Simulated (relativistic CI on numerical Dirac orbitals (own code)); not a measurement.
## Energy levels of Fl65+

Calculated at this level of theory: Dirac-Coulomb-Breit CI, separate exchange-only KLI orbitals for each configuration, QED by a radiative potential, unscaled Slater integrals (own radial code, finite nucleus).

Configurations in the expansion (outside the closed core [Ar] 3d10): 4s2 4p6 4d10 4f3, 4s2 4p6 4d9 4f4, 4s2 4p6 4d10 4f2 5s, 4s2 4p5 4d10 4f4, 4s2 4p6 4d10 4f 5s2, 4s2 4p6 4d10 4f2 5p, 4s2 4p6 4d9 4f3 5s, 4s 4p6 4d10 4f4, 4s2 4p6 4d10 4f 5s 5p, 4s2 4p6 4d10 4f2 5d, 4s2 4p6 4d9 4f2 5s2, 4s2 4p6 4d10 4f2 6s, 4s 4p6 4d10 4f2 5s2. Levels of other configurations are missing.

The lowest level is 4s2 4p6 4d10 4f3 4I°_9/2, with 54 % of that term; Hund's rules for 4s2 4p6 4d10 4f3 give 4I° with J = 9/2, in agreement.

| No. | Configuration | Term | J | E (eV) | % | Next component (%) | Landé g |
| --- | --- | --- | --- | --- | --- | --- | --- |
| 1 | 4s2 4p6 4d10 4f3 | 4I° | 9/2 | 0.000 | 54 | 36 2H° | 0.821 |
| 2 | 4s2 4p6 4d10 4f3 | 2D° | 3/2 | 11.108 | 46 | 29 4F° | 0.816 |
| 3 | 4s2 4p6 4d10 4f3 | 2F° | 5/2 | 18.418 | 41 | 37 4G° | 0.816 |
| 4 | 4s2 4p6 4d10 4f3 | 4I° | 11/2 | 46.530 | 84 | 14 2H° | 0.975 |
| 5 | 4s2 4p6 4d10 4f3 | 2G° | 9/2 | 51.905 | 35 | 33 4I° | 0.982 |
| 6 | 4s2 4p6 4d10 4f3 | 2K° | 13/2 | 56.033 | 61 | 24 4I° | 0.984 |
| 7 | 4s2 4p6 4d10 4f3 | 4F° | 5/2 | 56.465 | 62 | 23 2D° | 0.999 |
| 8 | 4s2 4p6 4d10 4f3 | 2G° | 7/2 | 56.824 | 54 | 23 4G° | 0.976 |
| 9 | 4s2 4p6 4d10 4f3 | 4F° | 3/2 | 56.937 | 33 | 33 4S° | 1.224 |
| 10 | 4s2 4p6 4d10 4f3 | 2L° | 15/2 | 60.809 | 54 | 37 2K° | 0.997 |
| 11 | 4s2 4p6 4d10 4f3 | 4G° | 7/2 | 62.321 | 55 | 22 2F° | 1.062 |
| 12 | 4s2 4p6 4d10 4f3 | 4D° | 5/2 | 65.057 | 38 | 30 2D° | 1.068 |
| 13 | 4s2 4p6 4d10 4f3 | 4D° | 1/2 | 65.142 | 67 | 33 2P° | 0.207 |
| 14 | 4s2 4p6 4d10 4f3 | 4D° | 3/2 | 65.226 | 41 | 38 2D° | 1.027 |
| 15 | 4s2 4p6 4d10 4f3 | 2I° | 11/2 | 65.295 | 45 | 43 2H° | 1.023 |
| 16 | 4s2 4p6 4d10 4f3 | 2H° | 9/2 | 70.111 | 40 | 34 2G° | 1.042 |
| 17 | 4s2 4p6 4d10 4f3 | 2F° | 7/2 | 87.596 | 45 | 31 4D° | 1.166 |
| 18 | 4s2 4p6 4d10 4f3 | 4I° | 13/2 | 97.012 | 76 | 22 2K° | 1.057 |
| 19 | 4s2 4p6 4d10 4f3 | 2H° | 9/2 | 102.978 | 41 | 36 4F° | 1.063 |
| 20 | 4s2 4p6 4d10 4f3 | 4I° | 15/2 | 104.318 | 45 | 37 2L° | 1.069 |
| 21 | 4s2 4p6 4d10 4f3 | 2H° | 11/2 | 104.507 | 63 | 21 4G° | 1.096 |
| 22 | 4s2 4p6 4d10 4f3 | 4F° | 7/2 | 105.045 | 53 | 39 2G° | 1.072 |
| 23 | 4s2 4p6 4d10 4f3 | 4S° | 3/2 | 106.709 | 43 | 28 2D° | 1.295 |
| 24 | 4s2 4p6 4d10 4f3 | 2D° | 5/2 | 109.999 | 65 | 24 4F° | 1.160 |
| 25 | 4s2 4p6 4d10 4f3 | 4G° | 9/2 | 110.026 | 54 | 26 2H° | 1.112 |
| 26 | 4s2 4p6 4d10 4f3 | 2I° | 11/2 | 112.838 | 39 | 30 4G° | 1.069 |
| 27 | 4s2 4p6 4d10 4f3 | 2P° | 1/2 | 112.853 | 67 | 33 4D° | 0.431 |
| 28 | 4s2 4p6 4d10 4f3 | 2I° | 13/2 | 113.194 | 83 | 16 2K° | 1.042 |
| 29 | 4s2 4p6 4d10 4f3 | 2L° | 17/2 | 114.296 | 100 |  | 1.047 |
| 30 | 4s2 4p6 4d10 4f3 | 2D° | 3/2 | 116.106 | 45 | 42 4D° | 0.992 |

Energies count from the lowest computed level; ° marks odd parity.

The mean weight of the leading LS term, summed over parents, in these 30 levels is 54 %, and that of the leading jj configuration (from the same eigenvectors) 99 %, so jj coupling describes them better and the LS labels are nominal.

At this charge energies of transitions that change n are usually good to better than 1 %, and those within a shell (Δn = 0) to a few per cent.

LS names give the leading component of a level, which can be under half, so a name can repeat, a term be missing and a line seem to break the LS rules.

Time and hardware: the run behind this took 2.3 s on one thread (processor not recorded).
